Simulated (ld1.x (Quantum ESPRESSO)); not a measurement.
# Building the TM potential for Rb (Z = 37) (PBEsol, scalar-relativistic).

* Element: rubidium (Rb)
* Generator: ld1.x (Quantum ESPRESSO) 7.5
* Type: norm-conserving Troullier–Martins (Kleinman–Bylander form)
* Functional: PBEsol
* Relativity: scalar-relativistic
* Frozen core: [Kr]
* Valence charge: 1
* Reference configuration: 4d0.5 5s0.5 5p0
* Partial waves: 5p (bound, empty): rc 3.15 bohr; 4d (bound): rc 4.20 bohr; 5s (bound): rc 4.20 bohr
* Local potential: the s channel
* Core correction: none

All-electron outer shells of the reference configuration (PBEsol, scalar-relativistic, ld1.x):

```
shell  level (eV)  outermost node (bohr)  outermost maximum (bohr)
   4s      -32.69                   0.62                      1.25
   4p      -16.75                   0.64                      1.42
   5s       -2.60                   1.78                      4.27
   5p       -1.10                   2.19                      6.29
   4d       -0.38                   0.70                      6.95
```

(1) Estimate the cutoffs (Ry, on a coarse ladder) from which the occupation-weighted sum of valence levels, in a spherical-Bessel basis at the reference potential, stays within 10 and 1 mRy of its value at 400 Ry.

(2) Does the potential have ghost states?

(3) Tests: 4d0 5s1 5p0; 4d0 5s0.5 5p0; 4d0 5s0 5p1; 4d1 5s0 5p0. Which has the largest error in its energy relative to the reference configuration, and how large is it?

Results:

(1) 6 Ry and 8 Ry. The cutoffs count occupied waves only; the empty 5p level needs 15 Ry at the loose tolerance.

(2) Ghost state, extra bound levels that the all-electron valence spectrum of the same l lacks: p at -21.3 eV. A true bound ghost makes a file unfit for plane-wave use.

(3) 4d0 5s0 5p1, with +68 meV (all-electron minus pseudo) on +0.38 eV.

Run time: the calculation behind this took 2.5 s of wall time on one thread (processor not recorded).
